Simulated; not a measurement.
A geometry optimisation of CH3F2Si+ with B3LYP/6-31G*

The starting geometry of this gas-phase singlet was optimised with GFN2-xTB.

```xyz
7

C     1.1439    0.4201   -0.7269
F     1.4750   -0.5968    0.2137
F    -0.5592   -1.1050    1.4586
Si    0.8018   -1.8290    1.7363
H     0.2932    0.9658   -0.3248
H     0.9009   -0.0786   -1.6624
H     2.0231    1.0535   -0.8258
```

Task: Where would you expect an optimisation with B3LYP/6-31G* to take it?

Result: A new bond forms, giving a structure with F2 bridging C1 and Si4, given below by its coordinates. Contacts that close: F2–Si4 (2.07 → 1.90 Å).

The energy falls by 0.22 eV over 13 steps:

```csv
step,E − E(last) (eV)
1,0.215
2,0.096
4,0.004
5,0.002
6,0.001
8,0.001
9,0.000
10,0.000
12,0.000
13,0.000
```

Final geometry (Å):

```tsv
atom	x (Å)	y (Å)	z (Å)
C	1.1062	0.3900	-0.7379
F	1.5488	-0.8022	0.1035
F	-0.4841	-0.7999	1.5918
Si	0.7970	-1.7402	1.5713
H	0.1463	0.6918	-0.3282
H	1.0582	-0.0195	-1.7434
H	1.9062	1.1101	-0.5884
```

Frequencies at the end are all real (lowest 56 cm⁻¹). Run with an electronic-structure code, 49 s on 1 thread of Arm Neoverse N1, on a shared host.
